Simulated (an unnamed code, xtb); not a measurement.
C6H6BrN: 4 structures ranked

4 gas-phase structures of C6H6BrN, from a drawn sample of its isomers (lower ones may exist). Each was relaxed with GFN2-xTB:

A. `C=C1NC=C/C1=C\Br`, a singlet
B. `Nc1cccc(Br)c1`, a singlet
C. `Cc1ccncc1Br`, a singlet
D. `Cc1ncccc1Br`, a singlet

Question: Make a reasoned guess at their ranking by r2SCAN-D4/def2-SVP single-point energy.

Answer: Calculated order at r2SCAN-D4/def2-SVP: B (0.0), D (18.7), C (22.2), A (151.6) kJ/mol. Less than 1 kcal/mol parts D and C, so the order within that pair means little.

Energies above the lowest of each column, in kJ/mol; the last columns are at B3LYP-D3(BJ)/def2-SVP geometries and were run for some of them only (a dash: not run or not comparable):

| structure | GFN2-xTB | HF/STO-3G | r2SCAN-D4/def2-SVP | B3LYP-D3(BJ)/def2-SVP | CCSD(T)/def2-SVP + ΔMP2/def2-TZVPP |
| --- | --- | --- | --- | --- | --- |
| B | 13.0 | 30.6 | 0.0 | 0.0 | 0.0 |
| D | 0.0 | 0.0 | 18.7 | 14.3 | 12.0 |
| C | 1.8 | 1.8 | 22.2 | 17.2 | 14.1 |
| A | 111.9 | 204.8 | 151.6 | – | – |

CCSD(T)/def2-SVP + ΔMP2/def2-TZVPP puts B lowest of those it was run on; GFN2-xTB picks D, HF/STO-3G picks D. Flexible structures stand in one conformer each, not always the lowest. Frequencies (GFN2-xTB) were run for B, C, D alone. ΔMP2 is the change of the MP2 energy from the smaller to the larger basis.

Over these structures GFN2-xTB departs from r2SCAN-D4/def2-SVP by 14.7 kJ/mol on average once a common shift is removed. The r2SCAN-D4/def2-SVP energy: about 3.5 s on a shared host (unnamed code, xtb 6.7.1).
